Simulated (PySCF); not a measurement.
Several orderings of computed values.

Each SMILES stands for a single optimised conformer of the isolated species, non-relativistic unless stated; the electronic structure was computed with PySCF and density fitting.

The conformers computed, where there is a choice (atom-mapped SMILES and torsion angles):
- `[CH3:1][CH2:2][O:3][BH:4][c:5]1[cH:6][cH:7][cH:8][cH:9][cH:10]1`: C1–C2–O3–B4 -107°, C2–O3–B4–C5 177°, O3–B4–C5–C6 180°
- `[OH:1][CH2:2][CH2:3][CH2:4][OH:5]`: O1–C2–C3–C4 70°, C2–C3–C4–O5 -59°, H–O1–C2–C3 -44°, H–O5–C4–C3 172°
- `[CH3:1][CH2:2][C@H:3]([CH3:4])[F:5]`: C1–C2–C3–C4 179°
- `[CH3:1][NH:2][GeH2:3][O:4][SiH3:5]`: C1–N2–Ge3–O4 -74°, N2–Ge3–O4–Si5 -9°
- `[CH3:1][CH2:2][CH2:3][C:4]#[C:5][C:6]#[C:7][BH:8][O:9][CH3:10]`: C1–C2–C3–C4 -179°, C7–B8–O9–C10 180°

The conformers of `COB(CC(=O)O[SiH3])OC` and `NC(=O)[Si@H]1CC[SiH2]O1` aren't listed.

**Question.** Rank by dipole moment, lowest first (CAM-B3LYP/def2-SVPD at PBE0-D3(BJ)/def2-SVP geometries).
A. `CCOBc1ccccc1`
B. `CCCC#CC#CBOC`
C. `CC[C@H](C)F`
D. `C[NH][GeH2][O][SiH3]`
E. `OCCCO`

**Answer.** B (0.60 D), A (0.96 D), D (1.70 D), C (1.92 D), E (3.71 D).

**Question.** By how much do the two ends of that ranking differ?

**Answer.** By 3.11 D, between `OCCCO` and `CCCC#CC#CBOC`.

**Question.** Rank by HOMO energy, lowest first (CAM-B3LYP/def2-SVPD at PBE0-D3(BJ)/def2-SVP geometries).
A. `O(B(OC)CC(=O)O[SiH3])C`
B. `CC(N[Si](C=C)(NC(C)C)C=C)C`
C. `CC[C@H](C)F`
D. `C[N]([GeH2][N](C)C)C`

**Answer.** C (-10.51 eV), A (-9.60 eV), B (-7.65 eV), D (-7.13 eV).

**Question.** Rank by vertical ionisation energy, highest first (ΔSCF CAM-B3LYP/def2-SVPD at PBE0-D3(BJ)/def2-SVP geometries).
A. `CCCC#CC#CBOC`
B. `CC[C@H](C)F`
C. `COB(CC(=O)O[SiH3])OC`
D. `C[NH][GeH2][O][SiH3]`
E. `OCCCO`

**Answer.** B (11.45 eV), C (10.32 eV), E (10.09 eV), D (9.13 eV), A (8.81 eV).

**Question.** By how much do the two ends of that ranking differ?

**Answer.** By 2.64 eV, between `CC[C@H](C)F` and `CCCC#CC#CBOC`.

**Question.** Rank by smallest rotational constant, lowest first (PBE0-D3(BJ)/def2-SVP).
A. `OCCCO`
B. `CCOBC1=CC=CC=C1`
C. `[SiH3][O][GeH2][NH]C`
D. `CCCC#CC#CBOC`
E. `[AlH2][Br]`
F. `CC[C@H](C)F`

**Answer.** D (0.266 GHz), B (0.538 GHz), C (1.217 GHz), F (2.702 GHz), A (2.931 GHz), E (4.282 GHz).

**Question.** By how much do the two ends of that ranking differ?

**Answer.** By 4.016 GHz, between `[AlH2][Br]` and `CCCC#CC#CBOC`.

**Question.** Rank by lowest singlet excitation, lowest first (TDDFT CAM-B3LYP/def2-SVPD at PBE0-D3(BJ)/def2-SVP geometries).
A. `[GeH2]([N](C)C)[N](C)C`
B. `OCCCO`
C. `COB(CC(=O)O[SiH3])OC`
D. `CCCC#CC#CBOC`
E. `CC[C@H](C)F`

**Answer.** D (3.82 eV), A (5.33 eV), C (5.88 eV), B (7.07 eV), E (8.89 eV).

**Question.** Rank by HOMO–LUMO gap, lowest first (CAM-B3LYP/def2-SVPD at PBE0-D3(BJ)/def2-SVP geometries).
A. `C=C[Si](C=C)(NC(C)C)NC(C)C`
B. `NC(=O)[Si@H]1CC[SiH2]O1`
C. `C[NH][GeH2][O][SiH3]`
D. `C[N](C)[GeH2][N](C)C`

**Answer.** D (8.15 eV), A (8.35 eV), B (9.20 eV), C (9.33 eV).

**Question.** By how much do the two ends of that ranking differ?

**Answer.** By 1.18 eV, between `C[NH][GeH2][O][SiH3]` and `[H][Ge]([H])([N](C)C)[N](C)C`.

Wall-clock times: PBE0-D3(BJ)/def2-SVP geometry optimisation (6 runs, 4 to 21 atoms), 4.1 s to 6.3 min each on one thread; TDDFT CAM-B3LYP/def2-SVPD (9 runs, 13 to 35 atoms), 58 s to 23 min each on 1 to 2 threads. They ran on various AMD EPYC, Arm Neoverse and Intel Xeon processors (where recorded). This isn't a like-for-like benchmark. Some hosts were shared with other jobs, which can slow a run.
